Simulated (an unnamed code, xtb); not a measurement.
PBE against CCSD(T) for [MgH3]−, multiplicity 1. Each level is taken at its own relaxed geometries (xtb for GFN1-xTB, GFN2-xTB; the unnamed code for the rest; where no basis is named, def2-TZVPD; correlated levels with the program's default frozen cores; DFT functionals carry a dispersion term only where D3 is named; B3LYP without a tag has the VWN-RPA local term).

The structure compared is the lowest at CCSD(T) among those that both levels reach and that pass the checks made (modes over 15 cm⁻¹, clear bonding, no singlet with degenerate open orbitals and, where defined, T1 under 0.022 for singlets or 0.03 for open shells and <S²> within 0.1 of the pure value). Its geometry at CCSD(T):

```xyz
4

Mg     0.0000     0.0000     0.0000
H     -0.9020     0.0000     1.5622
H     -0.9020     0.0000    -1.5622
H      1.8039     0.0000     0.0000
```
Charge -1, spin multiplicity 1.

```tsv
quantity	GFN1-xTB	GFN2-xTB	B3LYP/6-31G*	HF	PBE	r2SCAN	MP2/6-31G*	CCSD(T)	PBE − CCSD(T)
mean Mg–H bond (Å)	1.726	1.783	1.812	1.817	1.818	1.809	1.819	1.804	+0.014
highest mode (cm⁻¹)	1195	986	1363	1393	1322	1357	1388	1374	-52
harmonic zero-point energy (kcal/mol)	7.21	6.11	8.22	8.34	7.88	8.10	8.39	8.20	-0.32
```

The ab initio and DFT runs are restricted. Only some starts were tried; other isomers or loose complexes may lie lower. Modes are matched by rank, not by symmetry. 

CCSD(T) is a level with limits of its own, so these are differences from it and not errors. Differences are taken before rounding.
MP2/6-31G*, CCSD(T): Frozen core orbitals: 1, fewer than the noble-gas cores hold.
Bonds are judged by distance (1.2 times the sum of covalent radii, 1.32 for bridging hydrogen, 1.5 where pieces are held stiffly; atoms across a flat four-ring of two O, N, S or halogen bridges, and doubly bridged s-block atoms, are not joined).
